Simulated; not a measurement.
Reactions of C2H5ClO2Si (`OC=C(Cl)[SiH2]O`).

Isolated molecules relaxed with PBE0-D4/def2-TZVP; ΔE leaves out vibrations. CCSD(T)/CBS adds triple-zeta CCSD(T) − MP2 to the extrapolated MP2 energy (def2 sets, frozen cores). Double bonds are as drawn, so ΔE can hold a change between cis and trans. For Se outer-core shells are correlated without core-valence functions, which leaves a few kJ/mol of doubt a bond. Scalar relativity is left out up to krypton. One conformer a species, not always the lowest.

Order these by ΔE at CCSD(T)/CBS, lowest first. (Estimate.)
A. `O/C=C(\Cl)[SiH2]O` + `[NH2][ZnH]` → `O[SiH2][NH][ZnH]` + `O/C=C\Cl`
B. `O/C=C(\Cl)[SiH2]O` + `N[SiH2][SeH]` → `O[SiH2][SiH2][SeH]` + `N/C(Cl)=C\O`
C. `O/C=C(\Cl)[SiH2]O` + `NB(O)F` → `O[SiH2]B(O)F` + `N/C(Cl)=C\O`
D. `O/C=C(\Cl)[SiH2]O` + `CC(O)=S` → `CC(=S)O[SiH2]O` + `O/C=C\Cl`

A (-16.5 kcal/mol), D (-13.0 kcal/mol), B (+31.6 kcal/mol), C (+47.6 kcal/mol).

Largest T1 diagnostic: 0.017, for `CC(O)=S`.

Wall-clock times of runs on species here: PBE0-D4/def2-TZVP vibrational analysis (7 runs), 24 s to 3.1 min each. They ran on 2 threads of Arm Neoverse V1 or Arm Neoverse V2 (where recorded). Some shared hosts; development build.
